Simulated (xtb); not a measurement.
Molecule: PtO, net charge 0, triplet state. SMILES: [O]=[Pt]

Atoms: Pt1, O2. Bonds: Pt1-O2.

Optimised bond lengths (Å) and angles (degrees) at several levels: GFN-FF with xtb; GFN1-xTB with xtb; GFN2-xTB with xtb.

```tsv
coordinate	GFN-FF	GFN1-xTB	GFN2-xTB
Pt1-O2	(withheld)	1.731	1.743
```

Complete the blanks.


- Pt1-O2, GFN-FF: 1.757
